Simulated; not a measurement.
Reactions of CH$_{7}$GaSSi (`C[SiH2][S][GaH2]`).

Calculated with an electronic-structure code (gas phase, PBE0-D4/def2-TZVP geometries, no zero-point term in ΔE). CBS: MP2 limit from def2 TZ/QZ plus the TZ coupled-cluster correction, frozen cores. This one scheme is used for every species, atoms too. Functionals use def2-TZVPP. No spin–orbit coupling; open shells (•) take unrestricted orbitals. Spin–orbit coupling would lower the free atoms: a little for C, S, Si; clearly for Ga. For Ga, Ge, Se, Ti outer-core shells are correlated without core-valence functions, so the limit isn't a true one: a few kJ/mol of doubt a bond, and 10 to 20 or more in all where bonds break to atoms. Scalar relativity is left out up to krypton. One conformer a species, not always the lowest.

```
                                                                                         reaction  CCSD(T)/CBS(def2) (kcal/mol)
                            `C[SiH2][S][GaH2]` + `[OH][GeH3]` → `C[SiH2][O][GeH3]` + `[SH][GaH2]`                         -10.2
                                                      `C[SiH2][S][GaH2]` → `[SiH3][CH2][GaH][SH]`                          14.0
                                    `C[SiH2][S][GaH2]` + `C[SeH]` → `C[SiH2][Se]C` + `[SH][GaH2]`                           0.3
                                                     `C[SiH2][S][GaH2]` → `[SH][GaH2]` + `C[SiH]`                          72.2
                                                     `C[SiH2][S][GaH2]` → `C[S][GaH2]` + `[SiH2]`                          86.4
                                         `C[SiH2][S][GaH2]` + `FCS` → `C[SiH2]SCF` + `[SH][GaH2]`                             ?
`C[SiH2][S][GaH2]` + `[SH][Ti]([Cl])([Cl])[Cl]` → `C[SiH2][S][Ti]([Cl])([Cl])[Cl]` + `[SH][GaH2]`                             ?
                                   `C[SiH2][S][GaH2]` + `CB(F)F` → `C[SiH2]CB(F)F` + `[SH][GaH2]`                             ?
                    `C[SiH2][S][GaH2]` + `[BH2][AlH][OH]` → `[BH2][AlH][O][SiH2]C` + `[SH][GaH2]`                         -11.2
                                                  `C[SiH2][S][GaH2]` → C• + Ga• + 7 H• + S• + Si•                         826.3
```

(1) Fill in the missing values. (Estimate.)

Largest T1 diagnostic: 0.026, for `[SH][Ti]([Cl])([Cl])[Cl]`, so its coupled-cluster energy is less sure.

Results:

(1) The calculation gave: `C[SiH2][S][GaH2]` + `FCS` → `C[SiH2]SCF` + `[SH][GaH2]`: +1.5 kcal/mol; `C[SiH2][S][GaH2]` + `[SH][Ti]([Cl])([Cl])[Cl]` → `C[SiH2][S][Ti]([Cl])([Cl])[Cl]` + `[SH][GaH2]`: -4.4 kcal/mol; `C[SiH2][S][GaH2]` + `CB(F)F` → `C[SiH2]CB(F)F` + `[SH][GaH2]`: +14.2 kcal/mol.

Wall times of runs on species here (3 to 13 atoms): PBE0-D4/def2-TZVPP single point (18 runs), 0.25 to 8.6 s each on 2 to 4 threads, plus one NVIDIA H100 GPU for 2 of the runs; CCSD(T)/def2-TZVPP single point (18 runs), 0.35 s to 4.4 min each on 2 to 4 threads, plus one NVIDIA H100 GPU for 4 of the runs; PBE0-D4/def2-TZVP relaxation (18 runs), 1.3 to 83 s each on 2 to 4 threads, plus one NVIDIA H100 GPU for 3 of the runs; PBE0-D4/def2-TZVP vibrational analysis (13 runs), 0.9 s to 3.7 min each on 2 to 4 threads, plus one NVIDIA H100 GPU for 2 of the runs. They ran on various AMD EPYC, Arm Neoverse and Intel Xeon processors (where recorded). Some hosts and some GPUs were shared, and the program was a development build.
